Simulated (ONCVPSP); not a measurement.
**Building the ONCV potential for Nb (Z = 41) (PBE, fully relativistic).**

Input for ONCVPSP 4.0.1:

```
# ATOM AND REFERENCE CONFIGURATION
# atsym  z   nc   nv     iexc    psfile
  Nb 41.00    6    4        4      upf
#
#   n    l    f
    1    0    2.00
    2    0    2.00
    2    1    6.00
    3    0    2.00
    3    1    6.00
    3    2   10.00
    4    0    2.00
    4    1    6.00
    4    2    4.00
    5    0    1.00
#
# PSEUDOPOTENTIAL AND OPTIMIZATION
# lmax
    2
#
#   l,   rc,      ep,       ncon, nbas, qcut
    0    2.00    0.00    3    7    4.50
    1    1.30    0.00    3    6    7.00
    2    1.85    0.00    4    7    5.60
#
# LOCAL POTENTIAL
# lloc, lpopt,  rc(5),   dvloc0
    4    1    1.00    0.00
#
# VANDERBILT-KLEINMAN-BYLANDER PROJECTORs
# l, nproj, debl
    0    2    3.10
    1    2    2.10
    2    2    1.70
#
# MODEL CORE CHARGE
# icmod, fcfact, rcfact
    3    3.00    1.35
#
# LOG DERIVATIVE ANALYSIS
# epsh1, epsh2, depsh
   -4.00    5.00    0.02
#
# OUTPUT GRID
# rlmax, drl
    6.00    0.01
#
# TEST CONFIGURATIONS
# ncnf
    4
# nvcnf
#   n    l    f
    4
    4    0    2.00
    4    1    6.00
    4    2    4.00
    5    0    0.00
#
    4
    4    0    2.00
    4    1    6.00
    4    2    3.00
    5    0    0.00
#
    4
    4    0    2.00
    4    1    6.00
    4    2    2.00
    5    0    0.00
#
    4
    4    0    2.00
    4    1    6.00
    4    2    1.00
    5    0    0.00
#
```

Command:

```bash
oncvpspr.x < Nb.dat > Nb.out
```

Output (shortened: citation, most of the input echo, consistency checks and plot data are left out):

```
ONCVPSP  (Optimized Norm-Conservinng Vanderbilt PSeudopotential)
relativistic version 4.0.1

#   n    l    f        energy (Ha)
    1    0    2.00    -6.9088394D+02
    2    0    2.00    -9.6618499D+01
    2    1    6.00    -8.5145714D+01    -8.8665580D+01
    3    0    2.00    -1.6121726D+01
    3    1    6.00    -1.2557544D+01    -1.3127637D+01
    3    2   10.00    -7.1660361D+00    -7.2721584D+00
    4    0    2.00    -2.1449245D+00
    4    1    6.00    -1.2436971D+00    -1.3207264D+00
    4    2    4.00    -1.0951476D-01    -1.1520257D-01
    5    0    1.00    -1.4633319D-01

Reference configufation results
  iterations    23
  all-electron total energy (Ha)   -3.82011076D+03

Begin loop to  construct optimized pseudo wave functions
and semi-local pseudopoentials for all angular momenta

Calculating optimized projector #   1

 for l=   0

    Fraction of norm inside rc  0.966237
    Optimizing pswf for qcut=   4.50 a_B^-1,  ecut=  10.14 Ha
    Residual kinetic energy error=  4.11D-05 Ha

    Energy error per electron        Cutoff
         Ha          eV             Ha
         0.01000     0.27211        4.01
         0.00100     0.02721        5.27
         0.00010     0.00272        7.61
         0.00001     0.00027       35.24

Calculating optimized projector #   2

 for l=   0

    Fraction of norm inside rc  0.067369
    Optimizing pswf for qcut=   4.50 a_B^-1,  ecut=  10.14 Ha
    Residual kinetic energy error=  9.89D-05 Ha

    Energy error per electron        Cutoff
         Ha          eV             Ha
         0.01000     0.27211        3.18
         0.00100     0.02721        4.70
         0.00010     0.00272       10.12
         0.00001     0.00027       41.02

   Wellstate for l =  1  n =  5 kap= -2
     eigenvalue =   0.8563
     asymptotic potential =   1.3563
     half-point radius =  2.5959

Calculating optimized projector #   1

 for l=   1

    Fraction of norm inside rc  0.540651
    Optimizing pswf for qcut=   6.99 a_B^-1,  ecut=  24.45 Ha
    Residual kinetic energy error=  5.40D-04 Ha

    Energy error per electron        Cutoff
         Ha          eV             Ha
         0.01000     0.27211       14.56
         0.00100     0.02721       22.51
         0.00010     0.00272       61.07
         0.00001     0.00027      104.39

Calculating optimized projector #   2

 for l=   1

    Fraction of norm inside rc  0.121524
    Optimizing pswf for qcut=   6.99 a_B^-1,  ecut=  24.45 Ha
    Residual kinetic energy error=  4.36D-04 Ha

    Energy error per electron        Cutoff
         Ha          eV             Ha
         0.01000     0.27211        9.28
         0.00100     0.02721       21.97
         0.00010     0.00272       38.51
         0.00001     0.00027       91.10

   Wellstate for l =  1  n =  5 kap=  1
     eigenvalue =   0.7793

Calculating optimized projector #   1

 for l=   1

    Fraction of norm inside rc  0.568089
    Optimizing pswf for qcut=   6.99 a_B^-1,  ecut=  24.45 Ha
    Residual kinetic energy error=  5.62D-04 Ha

    Energy error per electron        Cutoff
         Ha          eV             Ha
         0.01000     0.27211       13.24
         0.00100     0.02721       22.54
         0.00010     0.00272       62.06

Calculating optimized projector #   2

 for l=   1

    Fraction of norm inside rc  0.121415
    Optimizing pswf for qcut=   6.99 a_B^-1,  ecut=  24.45 Ha
    Residual kinetic energy error=  4.66D-04 Ha

    Energy error per electron        Cutoff
         Ha          eV             Ha
         0.01000     0.27211        9.10
         0.00100     0.02721       22.05
         0.00010     0.00272       39.16
         0.00001     0.00027       76.40

   Wellstate for l =  2  n =  6 kap= -3
     eigenvalue =   1.5905
     asymptotic potential =   2.0905
     half-point radius =  4.5385

Calculating optimized projector #   1

 for l=   2

    Fraction of norm inside rc  0.454611
    Optimizing pswf for qcut=   5.59 a_B^-1,  ecut=  15.62 Ha
    Residual kinetic energy error=  6.46D-04 Ha

    Energy error per electron        Cutoff
         Ha          eV             Ha
         0.01000     0.27211       11.22
         0.00100     0.02721       14.90
         0.00010     0.00272       38.47
         0.00001     0.00027       50.15

Calculating optimized projector #   2

 for l=   2

    Fraction of norm inside rc  0.103263
    Optimizing pswf for qcut=   5.59 a_B^-1,  ecut=  15.62 Ha
    Residual kinetic energy error=  1.49D-03 Ha

    Energy error per electron        Cutoff
         Ha          eV             Ha
         0.01000     0.27211       12.39
         0.00100     0.02721       16.25
         0.00010     0.00272       28.15
         0.00001     0.00027       50.92

   Wellstate for l =  2  n =  6 kap=  2
     eigenvalue =   1.5848

Calculating optimized projector #   1

 for l=   2

    Fraction of norm inside rc  0.465909
    Optimizing pswf for qcut=   5.59 a_B^-1,  ecut=  15.62 Ha
    Residual kinetic energy error=  7.12D-04 Ha

    Energy error per electron        Cutoff
         Ha          eV             Ha
         0.01000     0.27211       11.36
         0.00100     0.02721       15.05
         0.00010     0.00272       39.79
         0.00001     0.00027       50.48

Calculating optimized projector #   2

 for l=   2

    Fraction of norm inside rc  0.102932
    Optimizing pswf for qcut=   5.59 a_B^-1,  ecut=  15.62 Ha
    Residual kinetic energy error=  1.60D-03 Ha

    Energy error per electron        Cutoff
         Ha          eV             Ha
         0.01000     0.27211       12.50
         0.00100     0.02721       16.37
         0.00010     0.00272       28.53
         0.00001     0.00027       51.33

Construct Vanderbilt / Kleinmman-Bylander projectors

B matrix Hermiticity error, ll=  0  kap= -1
   1   2    1.5221D-04

  Orthonormal projector coefficients  8.5887E+00  1.2876E+00

B matrix Hermiticity error, ll=  1  kap= -2
   1   2    2.8764D-04

  Orthonormal projector coefficients  8.5671E+00  1.4295E+00

B matrix Hermiticity error, ll=  1  kap=  1
   1   2    3.0401D-04

  Orthonormal projector coefficients  8.5018E+00  1.5237E+00

B matrix Hermiticity error, ll=  2  kap= -3
   1   2   -1.0978D-04

  Orthonormal projector coefficients  4.8391E+01  2.7062E+00

B matrix Hermiticity error, ll=  2  kap=  2
   1   2   -1.1142D-04

  Orthonormal projector coefficients -5.3310E+01  2.8591E+00

 Orthonormal scalar projector coefficients, l =  1
  8.5410E+00  1.4627E+00  2.3904E-03  5.0042E-05

 Orthonormal spin-orbit projector coefficients, l =  1
 -2.9260E-01  2.3362E-01  4.1789E-02 -2.0926E-03

 Orthonormal scalar projector coefficients, l =  2
  8.4942E+00  2.0257E+00 -4.2024E-02  7.8374E-05

 Orthonormal spin-orbit projector coefficients, l =  2
  4.0606E+01  1.8563E-02 -8.6170E-03  3.8780E-03

Model core correction analysis
  based on d2Exc/dn_idn_j

d2excae - all-electron derivatives

   -2.652750D-02   -2.308331D-02   -1.037363D-02   -1.488236D-03
   -2.308343D-02   -2.146559D-02   -1.165648D-02   -1.908392D-03
   -1.037373D-02   -1.165651D-02   -1.335188D-02   -9.971312D-03
   -1.488175D-03   -1.908166D-03   -9.969573D-03   -2.217587D-02

d2excps - pseudofunction derivatives with no core correction

   -4.870885D-02   -3.166384D-02   -1.326193D-02   -3.236482D-03
   -3.166384D-02   -3.079336D-02   -1.643859D-02   -2.512447D-03
   -1.326174D-02   -1.643869D-02   -1.816098D-02   -1.260455D-02
   -3.238156D-03   -2.511747D-03   -1.260096D-02   -2.763758D-02

rms 2nd derivative error    7.341462E-03

rmatch, rhocmatch    0.7948    9.2939

Teter function model core charge with specified parameters

d2excps - pseudofunction derivatives with core correction

   -3.351786D-02   -2.700570D-02   -1.229498D-02   -2.034117D-03
   -2.700555D-02   -2.864141D-02   -1.603376D-02   -2.171983D-03
   -1.229496D-02   -1.603389D-02   -1.813741D-02   -1.252781D-02
   -2.033867D-03   -2.171249D-03   -1.252421D-02   -2.754111D-02

rms 2nd derivative error    3.891608E-03

Pseudoatom total energy  -57.276619

Diagnostic tests using Vanderbilt-Kleinman-Bylander pseudopotentials
  relativistic with J = L +/- 1/2 projectors

   l  kap   rcore       rmatch      e in        delta e    norm test   slope test

   0  -1   2.0087756   2.0697664  -2.1449245   0.0000199   1.0001705   1.0001654
   0  -1   2.0087756   2.0697664  -0.1463332   0.0000072   1.0000650   0.9999965

   1  -2   1.3058005   1.3454474  -1.2436971   0.0000364   1.0001117   1.0002720
   1   1   1.3058005   1.3454474  -1.3207264   0.0000688   1.0001214   1.0002182
   1  -2   1.3058005   1.3454474   0.8563029   0.0000757   1.0003582   1.0003582
   1   1   1.3058005   1.3454474   0.8302155   0.0000611   1.0003684   1.0003684

   2  -3   1.8584791   1.9149066  -0.1095148   0.0000024   1.0000514   1.0001170
   2   2   1.8584791   1.9149066  -0.1152026   0.0000172   1.0000714   1.0001356
   2  -3   1.8584791   1.9149066   1.5904853   0.0000332   1.0001921   1.0001921
   2   2   1.8584791   1.9149066   1.5872456   0.0000647   1.0001647   1.0001647

Diagnostic tests using Vanderbilt-Kleinman-Bylander pseudopotentials
  relativistic with scalar and spin-orbit non-local projectors

   l  kap   rcore       rmatch      e in        delta e    norm test   slope test

   0  -1   2.0087756   2.0697664  -2.1449245   0.0000199   1.0001705   1.0001654
   0  -1   2.0087756   2.0697664  -0.1463332   0.0000072   1.0000650   0.9999965

   1  -2   1.3058005   1.3454474  -1.2436971  -0.0002443   1.0000708   0.9997499
   1   1   1.3058005   1.3454474  -1.3207264  -0.0002153   1.0000833   0.9997707
   1  -2   1.3058005   1.3454474   0.8563029  -0.0001579   1.0002940   1.0002940
   1   1   1.3058005   1.3454474   0.8302155  -0.0001415   1.0003042   1.0003042

   2  -3   1.8584791   1.9149066  -0.1095148  -0.0022443   0.9988357   0.9794411
   2   2   1.8584791   1.9149066  -0.1152026   0.0034491   1.0017676   1.0312305
   2  -3   1.8584791   1.9149066   1.5904853  -0.0122811   1.0018842   1.0018842
   2   2   1.8584791   1.9149066   1.5872456   0.0186917   0.9977211   0.9977211

Ghost test for J = L + 1/2

 Testing for bound ghosts
   n   l    E NL Schr. Eq   E Basis Diag.   E Cutoff

   1   0       -2.144905       -2.144920     47.27
   2   0       -0.146326       -0.111261     47.27

   2   1       -1.243661       -1.242072     90.26

   3   2       -0.109512       -0.100218     74.55

 Testing for highly-localized positive-energy ghosts
       l    <radius>/rc     E Basis Diag.   E Cutoff

       0        0.703954        2.436563     47.27  WARNING - GHOST(+)

       2        0.443756       74.108574     74.55  WARNING - GHOST(+)

Ghost test for J = L - 1/2

 Testing for bound ghosts
   n   l    E NL Schr. Eq   E Basis Diag.   E Cutoff

   1   0       -2.144905       -2.144920     47.27
   2   0       -0.146326       -0.111261     47.27

   2   1       -1.320658       -1.319447     90.26

       2                      -31.792522     74.55  WARNING - GHOST(-)
   3   2       -0.115185       -0.106504     74.55

 Testing for highly-localized positive-energy ghosts
       l    <radius>/rc     E Basis Diag.   E Cutoff

       0        0.703954        2.436563     47.27  WARNING - GHOST(+)

Test configuration 0

   n   l kap    f        eae           eps        diff
   1   0  -1  2.0000 -690.88394294
   2   0  -1  2.0000  -96.61849866
   2   1  -2  4.0000  -85.14571442
   2   1   1  2.0000  -88.66558042
   3   0  -1  2.0000  -16.12172574
   3   1  -2  4.0000  -12.55754430
   3   1   1  2.0000  -13.12763657
   3   2  -3  6.0000   -7.16603606
   3   2   2  4.0000   -7.27215836
   4   0  -1  2.0000   -2.14492452   -2.14490464    1.99E-05
   4   1  -2  4.0000   -1.24369706   -1.24366068    3.64E-05
   4   1   1  2.0000   -1.32072639   -1.32065764    6.88E-05
   4   2  -3  2.4000   -0.10951476   -0.10951231    2.45E-06
   4   2   2  1.6000   -0.11520257   -0.11518535    1.72E-05
   5   0  -1  1.0000   -0.14633319   -0.14632599    7.20E-06

    Total energies and differences
      AE_ref= -3.82011076E+03  AE_tst= -3.82011076E+03  dif=  0.00E+00
      PS_ref= -5.72766186E+01  PS_tst= -5.72766186E+01  dif= -4.26E-14
      PSP excitation error=  4.26E-14

Test configuration 1

   n   l kap    f        eae           eps        diff
   1   0  -1  2.0000 -691.12046425
   2   0  -1  2.0000  -96.85111580
   2   1  -2  4.0000  -85.37856456
   2   1   1  2.0000  -88.89850389
   3   0  -1  2.0000  -16.35518874
   3   1  -2  4.0000  -12.79098647
   3   1   1  2.0000  -13.36107176
   3   2  -3  6.0000   -7.39918692
   3   2   2  4.0000   -7.50530340
   4   0  -1  2.0000   -2.38060114   -2.38238947   -1.79E-03
   4   1  -2  4.0000   -1.48079170   -1.48122051   -4.29E-04
   4   1   1  2.0000   -1.55755370   -1.55805422   -5.01E-04
   4   2  -3  2.4000   -0.33964549   -0.33958797    5.75E-05
   4   2   2  1.6000   -0.34577964   -0.34571531    6.43E-05
   5   0  -1  0.0000   -0.34617653   -0.34617653    0.00E+00

    Total energies and differences
      AE_ref= -3.82011076E+03  AE_tst= -3.81986681E+03  dif=  2.44E-01
      PS_ref= -5.72766186E+01  PS_tst= -5.70326088E+01  dif=  2.44E-01
      PSP excitation error= -6.09E-05

Test configuration 2

   n   l kap    f        eae           eps        diff
   1   0  -1  2.0000 -691.53515286
   2   0  -1  2.0000  -97.27042745
   2   1  -2  4.0000  -85.79755177
   2   1   1  2.0000  -89.31740159
   3   0  -1  2.0000  -16.77238617
   3   1  -2  4.0000  -13.20815754
   3   1   1  2.0000  -13.77830433
   3   2  -3  6.0000   -7.81679101
   3   2   2  4.0000   -7.92293199
   4   0  -1  2.0000   -2.78789465   -2.78908979   -1.20E-03
   4   1  -2  4.0000   -1.88084585   -1.88092814   -8.23E-05
   4   1   1  2.0000   -1.95909133   -1.95918538   -9.40E-05
   4   2  -3  1.8000   -0.69888925   -0.69877212    1.17E-04
   4   2   2  1.2000   -0.70623095   -0.70609672    1.34E-04
   5   0  -1  0.0000   -0.62168880   -0.62168880    0.00E+00

    Total energies and differences
      AE_ref= -3.82011076E+03  AE_tst= -3.81935088E+03  dif=  7.60E-01
      PS_ref= -5.72766186E+01  PS_tst= -5.65167541E+01  dif=  7.60E-01
      PSP excitation error=  1.55E-05

Test configuration 3

psatom_r: WARNING lschvkbb convergence error n,l,kap,iter=   3   2  -3

ea(ii),et,emin,emax -1.203357E-01 -1.323692E-01 -1.323692E-01 -1.323692E-01

psatom_r: WARNING lschvkbb convergence error n,l,kap,iter=   1   0  -1

ea(ii),et,emin,emax -2.171838E+00 -1.954655E+00 -1.954655E+00 -1.954655E+00

psatom_r: WARNING lschvkbb convergence error n,l,kap,iter=   2   1  -2

ea(ii),et,emin,emax -1.270003E+00 -1.143003E+00 -1.143003E+00 -1.143003E+00

psatom_r: WARNING lschvkbb convergence error n,l,kap,iter=   3   2  -3

ea(ii),et,emin,emax -1.203357E-01 -1.083021E-01 -1.083021E-01 -1.083021E-01

psatom_r: WARNING lschvkbb convergence error n,l,kap,iter=   2   0  -1

ea(ii),et,emin,emax -1.639578E-01 -1.475620E-01 -1.475620E-01 -1.475620E-01
run_config_r: WARNING for fully non-local PS atom,
 WARNING no output for configuration 4

Test configuration 4

psatom_r: WARNING lschvkbb convergence error n,l,kap,iter=   3   2  -3

ea(ii),et,emin,emax -1.095123E-01 -1.204635E-01 -1.204635E-01 -1.204635E-01

psatom_r: WARNING lschvkbb convergence error n,l,kap,iter=   1   0  -1

ea(ii),et,emin,emax -2.163643E+00 -1.947279E+00 -1.947279E+00 -1.947279E+00

psatom_r: WARNING lschvkbb convergence error n,l,kap,iter=   2   1  -2

ea(ii),et,emin,emax -1.261623E+00 -1.135461E+00 -1.135461E+00 -1.135461E+00

psatom_r: WARNING lschvkbb convergence error n,l,kap,iter=   3   2  -3

ea(ii),et,emin,emax -1.095123E-01 -9.856108E-02 -9.856108E-02 -9.856108E-02

psatom_r: WARNING lschvkbb convergence error n,l,kap,iter=   2   0  -1

ea(ii),et,emin,emax -1.569084E-01 -1.412175E-01 -1.412175E-01 -1.412175E-01
run_config_r: WARNING for fully non-local PS atom,
 WARNING no output for configuration 5
```

Note: ghosts flagged at negative energy: d3/2 at -865.1 eV; GHOST(+) flagged for s at 66.3 eV. A true bound ghost makes a file unfit for plane-wave use.

The run took about 5.2 s on one core of a shared server CPU.
